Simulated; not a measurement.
Harmonic frequencies (cm⁻¹) at PBE0-D4/def2-TZVP from the program: 106, 222, 381, 432, 647, 698, 722, 902, 906, 934, 939, 1007, 1275, 1751, 2243, 2257, 2259, 3543.

Each molecule was computed in one conformer, which needn't be the lowest.

Problem. Which molecule is it?
A. `C=N[SiH2]F`
B. `CC(Cl)=C=O`
C. `F/C=[C](/F)[GaH2]`
D. `N=C(F)[SiH3]`

Solution. D.

Wall-clock times of runs on species here: PBE0-D4/def2-TZVP vibrational analysis (4 runs), 77 s to 1.9 min each. They ran on 2 to 4 threads of Arm Neoverse V1 or Arm Neoverse V2. Shared hosts; development build.
